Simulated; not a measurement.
Computed with an electronic-structure code on PBE0-D4/def2-TZVP structures; ΔE is electronic, products minus reactants. CBS: MP2 limit from def2 TZ/QZ plus the TZ coupled-cluster correction, frozen cores. This one scheme is used for every species. DFT in def2-TZVPP. B3LYP here is the variant with VWN-RPA as its local correlation; programs differ in this. One conformer a species, not always the lowest.

`C[O][Al]([CH3])[F]` + `N[SiH3]` → `[CH3][Al]([F])[NH][SiH3]` + CH₃OH  (ligand exchange at the Al–O bond)

`C[O][Al]([CH3])[F]`:

Cartesian coordinates in Å:
```
C -0.612 -1.844 1.156
O -0.174 -0.575 0.764
Al 0.055 0.238 -0.685
C 0.706 2.054 -0.730
F -0.294 -0.565 -2.088
H 0.172 -2.351 1.727
H -1.493 -1.754 1.800
H -0.877 -2.478 0.302
H 1.650 2.117 -1.279
H -0.002 2.711 -1.244
H 0.869 2.446 0.276
```

`N[SiH3]`:

```xyz
7

N     0.228   -0.514    0.907
Si   -0.032    0.346   -0.560
H     0.207   -1.521    0.904
H    -0.149   -0.154    1.768
H     0.850   -0.246   -1.599
H    -1.427    0.320   -1.095
H     0.324    1.769   -0.325
```

`[CH3][Al]([F])[NH][SiH3]`:

```xyz
12

C     1.890    0.867    0.316
Al    0.031    1.297    0.014
F    -0.454    2.878   -0.055
N    -1.273    0.110   -0.207
Si   -1.230   -1.613   -0.212
H     2.518    1.286   -0.476
H     2.240    1.299    1.258
H     2.064   -0.210    0.351
H    -2.193    0.505   -0.359
H    -1.683   -2.189   -1.509
H    -2.087   -2.203    0.854
H     0.178   -2.027    0.026
```

CH₃OH:

Cartesian coordinates in Å:
```
C 0.196 0.175 -0.240
O -0.665 -0.827 0.249
H 0.361 -0.034 -1.298
H 1.171 0.172 0.263
H -0.239 1.179 -0.155
H -0.823 -0.665 1.181
```

(1) Is it downhill or uphill in electronic energy at CCSD(T)/CBS, and by how much? (Best estimate.)

(2) What do these levels give: r2SCAN-D4, B3LYP-D4, ωB97X-V, B2PLYP, PBE, PBE0, MP2/def2-TZVPP, SCS-MP2/def2-TZVPP, CCSD(T)/def2-TZVPP, MP2/def2-QZVPP, SCS-MP2/def2-QZVPP, CCSD/CBS(def2)? (An estimate is asked.)

Largest T1 diagnostic among the species: 0.012.

Answers

(1) The calculation gave: Uphill: ΔE = +29.8 kJ/mol.

(2) The program gave: r2SCAN-D4 33.1, B3LYP-D4 34.9, ωB97X-V 33.3, B2PLYP 36.6, PBE 32.5, PBE0 31.8, MP2/def2-TZVPP 31.6, SCS-MP2/def2-TZVPP 33.0, CCSD(T)/def2-TZVPP 30.3, MP2/def2-QZVPP 31.4, SCS-MP2/def2-QZVPP 32.8, CCSD/CBS(def2) 31.4 kJ/mol.

In def2-TZVPP, CCSD(T) changes the Hartree–Fock value by −8.8 kJ/mol (the triples alone add −1.5 kJ/mol) and MP2 changes it by −7.5 kJ/mol. The D4 term adds −3.9 kJ/mol with B3LYP and −2.3 kJ/mol with PBE0; it sums over pairs of atoms, weighted by their polarisabilities, and B3LYP, whose exchange is more repulsive, gets the larger term.

Wall-clock times of runs on species here (6 to 12 atoms): PBE0-D4/def2-TZVPP single point (4 runs), 0.6 to 2.6 s each; r2SCAN-D4/def2-TZVPP single point (4 runs), 1.2 to 4.3 s each; wB97X-V/def2-TZVPP single point (4 runs), 1.8 to 7.5 s each; PBE0-D4/def2-TZVP relaxation (4 runs), 4 to 68 s each; PBE0-D4/def2-TZVP vibrational analysis (3 runs), 15 s to 1.7 min each; CCSD(T)/def2-QZVPP single point (2 runs), 49 to 87 s each. They ran on 2 to 4 threads of Arm Neoverse V2 (where recorded). Some hosts were shared, and the program was a development build.
